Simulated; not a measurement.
Consider the substitution at a C–O bond: `F[SiH2]OC[SeH]` + NH₃ → `NC[SeH]` + `O[SiH2]F`.

Program: an electronic-structure code. Geometries: PBE0-D4/def2-TZVP. ΔE: electronic, gas phase. CCSD(T)/CBS adds triple-zeta CCSD(T) − MP2 to the extrapolated MP2 energy (def2 sets, frozen cores). This one scheme is used for every species. DFT in def2-TZVPP. For Se outer-core shells are correlated without core-valence functions, which leaves a few kJ/mol of doubt a bond. Scalar relativity is left out up to krypton. One conformer a species, not always the lowest.

```
         level  ΔE (kJ/mol)
     r2SCAN-D4         -3.6
CCSD/CBS(def2)         -8.8
```

(1) What does CCSD(T)/CBS give? (An estimate is asked.)

Largest T1 diagnostic among the species: 0.011.

## Answers

(1) Computed: -7.2 kJ/mol. The listed levels differ from it by 3.6, -1.6 kJ/mol.

Leaving LDA and LC-ωPBE aside and taking each functional with its dispersion term where it has one, the values, not all of them listed here, spread over 11.7 kJ/mol, from PBE-QIDH to BLYP-D4. The D4 term adds +7.6 kJ/mol with B3LYP and +4.4 kJ/mol with PBE0; it sums over pairs of atoms, weighted by their polarisabilities, and B3LYP, whose exchange is more repulsive, gets the larger term.

B3LYP here is the variant with VWN-RPA as its local correlation; programs differ in this.

CCSD(T)/CBS has its own doubt, a few kJ/mol and more with outer-core shells, so smaller differences from it don't rank the levels.

Wall times of runs on species here (4 to 10 atoms): BLYP-D4/def2-TZVPP single point (4 runs), 0.46 to 2.4 s each; LC-wPBE/def2-TZVPP single point (3 runs), 0.75 to 2.9 s each; PBE0-D4/def2-TZVP relaxation (4 runs), 2.4 to 52 s each; PBE0-D4/def2-TZVP vibrational analysis (4 runs), 7.5 s to 2.2 min each. They ran on 2 to 4 threads of various AMD EPYC, Arm Neoverse and Intel Xeon processors (where recorded). Some hosts were shared, and the program was a development build.
